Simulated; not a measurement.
Reactions of C₁₀H₁₉NTi (`C[N](C)[Ti]1234([CH3])([CH3])[CH]5[CH]1[CH]2[C]3(C)[CH]54`).

Computed with an electronic-structure code on PBE0-D4/def2-TZVP structures; ΔE is electronic, products minus reactants. CCSD(T)/CBS adds triple-zeta CCSD(T) − MP2 to the extrapolated MP2 energy (def2 sets, frozen cores). This one scheme is used for every species. Functionals use def2-TZVPP. B3LYP here is the variant with VWN-RPA as its local correlation; programs differ in this. Triplets are unrestricted, without spin–orbit coupling. def2 core potentials past Kr. For Sb, Ti outer-core shells are correlated without core-valence functions, which leaves a few kJ/mol of doubt a bond. Scalar relativity is left out up to krypton. Each species was taken in one conformer, which may not be the lowest.

| reaction | B3LYP-D4 (kJ/mol) | CCSD/CBS(def2) (kJ/mol) | PBE0-D4 (kJ/mol) | CCSD(T)/CBS(def2) (kJ/mol) |
| --- | --- | --- | --- | --- |
| `C[N](C)[Ti]1234([CH3])([CH3])[C@@H]5[C@H]1[C@H]2[C@@]3(C)[C@@H]54` + `FB(S)Cl` → `CSB(F)Cl` + `C[N](C)[Ti]1234([CH3])([CH3])[C@H]5[C@@H]1[C@@H]2[C@@H]3[C@H]54` | 19 | 19 | 19 | 20 |
| `C[N](C)[Ti]1234([CH3])([CH3])[C@@H]5[C@H]1[C@H]2[C@@]3(C)[C@@H]54` + `[NH2][SbH][NH2]` → `C[N](C)[Ti]1234([CH3])([NH2])[C@@H]5[C@H]1[C@H]2[C@@]3(C)[C@@H]54` + `[CH3][SbH][NH2]` | -98 | -96 | -98 | -100 |
| `C[N](C)[Ti]1234([CH3])([CH3])[C@@H]5[C@H]1[C@H]2[C@@]3(C)[C@@H]54` → `C[N](C)[Ti]1234([CH3])([CH3])[C@H]5[C@@H]1[C@@H]2[C@@H]3[C@H]54` + `[CH2]` (triplet) | 442 | 437 | 447 | 450 |
| `C[N](C)[Ti]1234([CH3])([CH3])[C@@H]5[C@H]1[C@H]2[C@@]3(C)[C@@H]54` + `N[SiH](F)P` → `C[Si](N)(F)P` + `C[N](C)[Ti]1234([CH3])([CH3])[C@H]5[C@@H]1[C@@H]2[C@@H]3[C@H]54` | -37 | -38 | -38 | -37 |
| `C[N](C)[Ti]1234([CH3])([CH3])[C@@H]5[C@H]1[C@H]2[C@@]3(C)[C@@H]54` + H₂ → `C[N](C)[Ti]1234([CH3])([CH3])[C@H]5[C@@H]1[C@@H]2[C@@H]3[C@H]54` + CH₄ | -56 | -59 | -55 | -53 |

Largest T1 diagnostic: 0.020, for `C[N](C)[Ti]1234([CH3])([NH2])[C@@H]5[C@H]1[C@H]2[C@@]3(C)[C@@H]54`.

Wall-clock times of runs on species here (2 to 31 atoms): PBE0-D4/def2-TZVPP single point (12 runs), 0.05 to 8 s each on 2 to 11 threads, plus one NVIDIA H100 GPU for 3 of the runs; CCSD(T)/def2-TZVPP single point (12 runs), 0.1 s to 3.4 min each on 2 to 11 threads, plus one NVIDIA H100 GPU for 3 of the runs. They ran on various AMD EPYC and Arm Neoverse processors (where recorded). Some hosts were shared with other jobs. The program was a development build.
